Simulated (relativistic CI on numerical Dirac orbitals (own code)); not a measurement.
## Sensitivity of the levels of Db⁵⁹⁺ to α and to the nuclear radius

These numbers are calculated, not measured: Dirac-Coulomb-Breit CI, separate exchange-only KLI orbitals for each configuration, derivatives by finite differences, unscaled Slater integrals, QED left out (own radial code, finite nucleus).

CI space (outside the closed core [Ar] 3d10): 4s2.4p6.4d10, 4s2.4p6.4d9.4f, 4s2.4p5.4d10.4f, 4s.4p6.4d10.4f, 4s2.4p6.4d9.5s, 4s2.4p6.4d9.5p. Double excitations out of closed p, d and f shells are left out; levels of such configurations are missing from the list, as are those of other unlisted configurations, and high levels can miss mixing partners.

With x = (α/α₀)² − 1 an excitation energy changes as ω = ω₀ + qx; K = 2q/ω₀ is the relative enhancement. Terms are leading LS components, so labels can repeat. The field-shift factor is F = δν/δ⟨r²⟩ for the transition from the lowest level.

Lowest level 4s2.4p6.4d10 1S_0.

```csv
Level,ω₀ (cm⁻¹),q (cm⁻¹),K,F (GHz/fm²)
4s2.4p6.4d9.4f 3P°_0,2758932,24930,0.0181,279
4s2.4p6.4d9.4f 3P°_1,2808624,34190,0.0243,283
4s2.4p6.4d9.4f 3H°_5,2851861,18460,0.0129,283
4s2.4p6.4d9.4f 3D°_2,2866093,25580,0.0179,283
4s2.4p6.4d9.4f 3F°_3,2902596,23820,0.0164,283
4s2.4p6.4d9.4f 3G°_4,2909892,21290,0.0146,285
4s2.4p6.4d9.4f 3H°_6,3091750,267500,0.173,338
4s2.4p6.4d9.4f 1D°_2,3107212,272700,0.176,339
4s2.4p6.4d9.4f 3F°_4,3161429,271100,0.172,339
4s2.4p6.4d9.4f 3G°_5,3184562,269900,0.17,342
4s2.4p6.4d9.4f 3D°_3,3193856,271100,0.17,343
4s2.4p6.4d9.4f 3D°_1,3319237,387000,0.233,362
4s2.4p6.4d9.4f 3H°_4,3703993,917000,0.495,443
4s2.4p6.4d9.4f 3F°_2,3734923,922900,0.494,443
4s2.4p6.4d9.4f 3G°_3,3803759,922800,0.485,448
4s2.4p6.4d9.4f 3P°_2,3948342,1.167e+06,0.591,498
4s2.4p6.4d9.4f 3H°_5,3990375,1.168e+06,0.585,501
4s2.4p6.4d9.4f 3F°_3,4030763,1.171e+06,0.581,501
4s2.4p6.4d9.4f 3G°_4,4044785,1.172e+06,0.579,502
4s2.4p6.4d9.4f 1P°_1,4136279,815700,0.394,450
4s2.4p5.4d10.4f 3D_1,6322451,1.132e+06,0.358,668
4s2.4p5.4d10.4f 3G_4,6383552,1.131e+06,0.354,670
4s2.4p5.4d10.4f 3D_2,6393850,1.144e+06,0.358,673
```

At this charge energies of transitions that change n are usually good to better than 1 %, and those within a shell (Δn = 0) to a few per cent.
